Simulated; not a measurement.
Coulomb parameter of the 5f shell of neutral nobelium in the model configuration [Rn] 5f13 7s2 7p1, as a second difference U = [E(n + 0.25) + E(n - 0.25) - 2 E(n)] / (0.25)^2 with all orbitals relaxed. "Bare": the charge of the atom changes with n. "Screened": the 7p shell takes up the change at fixed total charge, which measures U(5f,5f) + U(7p,7p) - 2 U(5f,7p). All-electron calculation, Dirac Kohn-Sham, LDA (Slater exchange, Perdew-Wang correlation), spin-unpolarised, spherical densities, finite nucleus; open shells are shared between the two j in proportion to 2j + 1; Fermi nuclear charge, rms radius 5.9 fm (estimated from 0.836 A^(1/3) + 0.57 fm). Program: a radial shooting solver on a logarithmic mesh with Libxc functionals.

| case | configuration | E - E(n) (eV) |
|---|---|---|
| start | [Rn] 5f13 7s2 7p1 | 0.000 |
| bare +0.25 | [Rn] 5f13.25 7s2 7p1 | -2.995 |
| bare -0.25 | [Rn] 5f12.75 7s2 7p1 | 3.781 |
| screened +0.25 | [Rn] 5f13.25 7s2 7p0.75 | -2.638 |
| screened -0.25 | [Rn] 5f12.75 7s2 7p1.25 | 3.067 |

U(bare) = 12.592 eV, U(screened by 7p) = 6.857 eV, against the Slater integral F0(5f,5f) = 23.988 eV with frozen orbitals. The step up makes a negative ion, whose loosely bound charge lowers the bare value.

Run times: 5 timed runs behind this took 0.16 to 0.17 s of wall time each (median 0.16 s), on one thread (processor not recorded).
